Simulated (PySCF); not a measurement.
CF2(COOEt)2, C7H10F2O4.
SMILES with atom numbers: `[CH3:1][CH2:2][O:3][C:4](=[O:5])[C:6]([F:7])([F:8])[C:9](=[O:10])[O:11][CH2:12][CH3:13]` (hydrogens: H14, H15, H16 on C1; H17, H18 on C2; H19, H20 on C12; H21, H22, H23 on C13)

The closed-shell ground state was solved at several levels (PySCF, density fitting, gas phase, non-relativistic). Geometry: PBE0-D3(BJ)/def2-SVP, one conformer, isolated molecule.

```json
{"level": "wB97X-D/def2-SVPD", "basis functions": "358", "HOMO (eV)": "-10.44", "LUMO (eV)": "1.00", "gap (eV)": "11.44", "dipole (D)": "3.34"}
{"level": "PBE0/pcSseg-1", "basis functions": "271", "HOMO (eV)": "-8.38", "LUMO (eV)": "-0.72", "gap (eV)": "7.66", "dipole (D)": "3.21"}
{"level": "B3LYP/pcJ-1", "basis functions": "451", "HOMO (eV)": "-8.11", "LUMO (eV)": "-0.97", "gap (eV)": "7.14", "dipole (D)": "3.19"}
```

Task: Estimate the row for HF/pcSseg-1, a basis of 271 functions; the other rows only guide the guess.

Result: HOMO -12.74 eV, LUMO 3.62 eV, gap 16.36 eV, dipole 3.32 D.

Task: Over all these levels, which gives the widest orbital gap and which the narrowest?

Result: HF/pcSseg-1 (Hartree–Fock, all exact exchange) has the widest, 16.36 eV, and B3LYP/pcJ-1 (global hybrid, 20 % exact exchange) the narrowest, 7.14 eV. Functional and basis both differ between the two, so the spread mixes both effects. The HOMO need not be the same orbital at Hartree–Fock and at DFT levels.

Task: How far do the dipole and the HOMO energy spread over the levels?

Result: The dipole runs from 3.19 to 3.34 D (mean 3.26 D) and the HOMO from -12.74 to -8.11 eV.

Wall-clock times with 23 atoms in the input: HF/pcSseg-1 NMR shielding, 26 s; PBE0/pcSseg-1 NMR shielding, 45 s; TDDFT wB97X-D/def2-SVPD, 2 min; B3LYP/pcJ-1 indirect spin-spin coupling, 2.7 min. They ran on 2 threads of Intel Xeon Platinum 8488C. The times give a sense of scale, and aren't a controlled comparison. The hosts were shared with other jobs.
